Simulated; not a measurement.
Isolated molecules relaxed with PBE0-D4/def2-TZVP; ΔE leaves out vibrations. CBS: MP2 limit from def2 TZ/QZ plus the TZ coupled-cluster correction, frozen cores. DFT in def2-TZVPP. B3LYP here is the variant with VWN-RPA as its local correlation; programs differ in this. HSE06 is defined as in plane-wave codes. Each species was taken in one conformer, which may not be the lowest.

Consider the redistribution: `C#CBBC` + `[AlH2][SiH2]P` → `C#CBP` + `CB[SiH2][AlH2]`.

Question: Is it downhill or uphill in electronic energy at CCSD(T)/CBS, and by how much? (Best estimate.)

Answer: the program gave: Downhill: ΔE = -2.1 kcal/mol.

Question: What do these levels give: B97M-V, PBE0-D4, B3LYP-D4, r2SCAN0-D4, BHLYP-D4, ωB97M-V, PBE, HSE06, HF/def2-SVP, CCSD/def2-SVP, HF/def2-TZVPP, HF/CBS(def2)? (Estimate.)

Answer: Computed: B97M-V -2.7, PBE0-D4 -2.4, B3LYP-D4 -1.9, r2SCAN0-D4 -2.3, BHLYP-D4 -0.8, ωB97M-V -1.3, PBE -3.4, HSE06 -2.3, HF/def2-SVP 0.1, CCSD/def2-SVP -3.7, HF/def2-TZVPP 1.2, HF/CBS(def2) 1.3 kcal/mol.

Largest T1 diagnostic among the species: 0.017.

From r2SCAN to r2SCAN0 (25 % exact exchange), in def2-TZVPP and without D4, ΔE moves by +0.9 kcal/mol. Leaving LDA and LC-ωPBE aside and taking each functional with its dispersion term where it has one, the values, not all of them listed here, spread over 2.8 kcal/mol, from PBE-D4 to BHLYP-D4. LDA lies −1.6 kcal/mol from PBE without D4.

Wall-clock times of runs on species here (8 to 12 atoms): PBE-D4/def2-TZVPP single point (4 runs), 1.6 to 8 s each; BHLYP-D4/def2-TZVPP single point (4 runs), 2.1 to 8 s each; B97M-V/def2-TZVPP single point (4 runs), 5.5 to 19 s each; CCSD(T)/def2-TZVPP single point (4 runs), 30 s to 11 min each. They ran on 2 threads of various Arm Neoverse and Intel Xeon processors. The hosts were shared with other jobs. The program was a development build.
